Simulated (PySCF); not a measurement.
Field gradients from PBE0/pcSseg-1 densities (PySCF, non-relativistic) at GFN2-xTB geometries, isolated species, one conformer each; χzz is the principal value of largest magnitude, with Q(14N) = 0.02044 b, Q(17O) = −0.0256 b, Q(33S) = −0.0678 b. Where η is near 1, a small change in the tensor can flip the sign of χzz. GFN2-xTB bond lengths can be off by several hundredths of an ångström, more for odd bonds, and the gradients follow them. The basis is small and wasn't made for field gradients, so the couplings can be 20 % off.

These 14N couplings (χzz in MHz, η) are listed in rising order: (-6.400, 0.04); (-5.448, 0.09); (-4.612, 0.04); (-4.248, 0.35). Assign them to: N4 (pyridine-type nitrogen) in `[SiH3:1][c:2]1[n:3][n:4][n:5][cH:6][c:7]1[CH:8]1[CH2:9][CH2:10]1`; N9 (pyridine-type nitrogen) in `[F:1][c:2]1[cH:3][cH:4][cH:5][c:6]2[s:7][n:8][n:9][c:10]12`; N1 (silicon-bound nitrogen) in `[NH2:1][Si:2]1([NH2:3])[CH2:4][CH2:5][C@@H:6]1[F:7]`; the nitrile nitrogen of `C=C[P@@](=O)(CC#N)CCC`.

-6.400 MHz, η 0.04: N4 (pyridine-type nitrogen) in `[SiH3:1][c:2]1[n:3][n:4][n:5][cH:6][c:7]1[CH:8]1[CH2:9][CH2:10]1`; -5.448 MHz, η 0.09: N9 (pyridine-type nitrogen) in `[F:1][c:2]1[cH:3][cH:4][cH:5][c:6]2[s:7][n:8][n:9][c:10]12`; -4.612 MHz, η 0.04: the nitrile nitrogen of `C=C[P@@](=O)(CC#N)CCC`; -4.248 MHz, η 0.35: N1 (silicon-bound nitrogen) in `[NH2:1][Si:2]1([NH2:3])[CH2:4][CH2:5][C@@H:6]1[F:7]`.

These 17O couplings (χzz in MHz, η) are listed in rising order: (-9.804, 0.26); (-9.315, 0.21); (-4.976, 0.09); (12.97, 0.97). Assign them to: the furan-type oxygen of `CCc1cpc(N(C)C)o1`; O3 (silyl ether oxygen) in `[CH3:1][CH2:2][O:3][Si@H:4]([OH:5])[SiH2:6][SiH2:7][NH2:8]`; O2 (ether oxygen) in `[CH3:1][O:2][CH2:3][C:4]([F:5])([F:6])[S:7](=[O:8])(=[O:9])[Cl:10]`; the phosphoryl oxygen of `C=C[P@@](=O)(CC#N)CCC`.

-9.804 MHz, η 0.26: O3 (silyl ether oxygen) in `[CH3:1][CH2:2][O:3][Si@H:4]([OH:5])[SiH2:6][SiH2:7][NH2:8]`; -9.315 MHz, η 0.21: the furan-type oxygen of `CCc1cpc(N(C)C)o1`; -4.976 MHz, η 0.09: the phosphoryl oxygen of `C=C[P@@](=O)(CC#N)CCC`; 12.97 MHz, η 0.97: O2 (ether oxygen) in `[CH3:1][O:2][CH2:3][C:4]([F:5])([F:6])[S:7](=[O:8])(=[O:9])[Cl:10]`.

Question: Rank these 33S sites by the size of the quadrupole coupling, smallest first.
A. The ring sulfur of `Fc1cccc2snnc12`
B. S2 (sulfur bonded to C and Si) in `[H]/[N:7]=[CH:6]/[CH2:5][S:4][SiH2:3][S:2][CH3:1]`
C. The sulfonyl sulfur of `COCC(F)(F)S(=O)(=O)Cl`

Answer: C (14.13 MHz), A (33.81 MHz), B (36.31 MHz).

All sites together:

```
nucleus                                                                                             site  Vzz (au)     η  χzz (MHz)
    14N  N4 (pyridine-type nitrogen) in [SiH3:1][c:2]1[n:3][n:4][n:5][cH:6][c:7]1[CH:8]1[CH2:9][CH2:10]1    -1.333  0.04     -6.400
    14N        N9 (pyridine-type nitrogen) in [F:1][c:2]1[cH:3][cH:4][cH:5][c:6]2[s:7][n:8][n:9][c:10]12    -1.134  0.09     -5.448
    14N               N1 (silicon-bound nitrogen) in [NH2:1][Si:2]1([NH2:3])[CH2:4][CH2:5][C@@H:6]1[F:7]    -0.884  0.35     -4.248
    14N                                                    the nitrile nitrogen of C=C[P@@](=O)(CC#N)CCC    -0.960  0.04     -4.612
    17O                                                        the furan-type oxygen of CCc1cpc(N(C)C)o1     1.549  0.21     -9.315
    17O            O3 (silyl ether oxygen) in [CH3:1][CH2:2][O:3][Si@H:4]([OH:5])[SiH2:6][SiH2:7][NH2:8]     1.630  0.26     -9.804
    17O          O2 (ether oxygen) in [CH3:1][O:2][CH2:3][C:4]([F:5])([F:6])[S:7](=[O:8])(=[O:9])[Cl:10]    -2.156  0.97      12.97
    17O                                                   the phosphoryl oxygen of C=C[P@@](=O)(CC#N)CCC     0.827  0.09     -4.976
    33S                                                     the sulfonyl sulfur of COCC(F)(F)S(=O)(=O)Cl     0.887  0.09     -14.13
    33S                                                                the ring sulfur of Fc1cccc2snnc12     2.123  0.66     -33.81
    33S              S2 (sulfur bonded to C and Si) in [H]/[N:7]=[CH:6]/[CH2:5][S:4][SiH2:3][S:2][CH3:1]    -2.279  0.83      36.31
```

Cost: 8 timed runs behind this (PBE0/pcSseg-1 NMR shielding; inputs of 13 to 22 atoms) took 33 s to 1.8 min of wall time each (median 80 s), on one thread of various Arm Neoverse and Intel Xeon processors (where recorded). Some hosts were shared, so the times are rough.
